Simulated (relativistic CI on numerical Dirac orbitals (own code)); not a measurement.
# Bk²⁺ (5f9) in a crystal field

Calculated by Dirac-Coulomb-Breit CI, separate exchange-only KLI orbitals for each configuration, model QED, valence Slater integrals scaled by 0.7, one configuration in a parametric crystal field (own radial code).

Field parameters in Wybourne normalisation; cubic f-shell fields have B⁴₄ = √(5/14) B⁴₀ and B⁶₄ = −√(7/2) B⁶₀. The field is a parameter set, without covalency.

S is read from ⟨S²⟩ = S(S + 1).

Powder χT (cm³ K mol⁻¹) by Van Vleck's formula, with temperature-independent terms:

```tsv
Field	2 K	5 K	10 K	20 K	50 K	100 K	200 K	300 K
D4h, B20 = 570, B40 = 3450, B44 = -1000, B60 = 350, B64 = 780 cm⁻¹	11.4	11.4	11.4	11.5	11.6	11.8	12.3	12.5
Oh, B40 = -760, B60 = -580 cm⁻¹	8.97	9.56	10.4	11.4	12.2	12.6	12.9	12.9
```

(1) For D4h, B20 = 570, B40 = 3450, B44 = -1000, B60 = 350, B64 = 780 cm⁻¹: what effective moment follows at 300 K?

Results:

(1) μ_eff = √(8χT) = 10.02 μB. The LS value g√(J(J + 1)) of the free ion's ⁶H°15/2 level is 10.65 μB. The level holds only 66 % of that term, so intermediate coupling accounts for much of any difference.
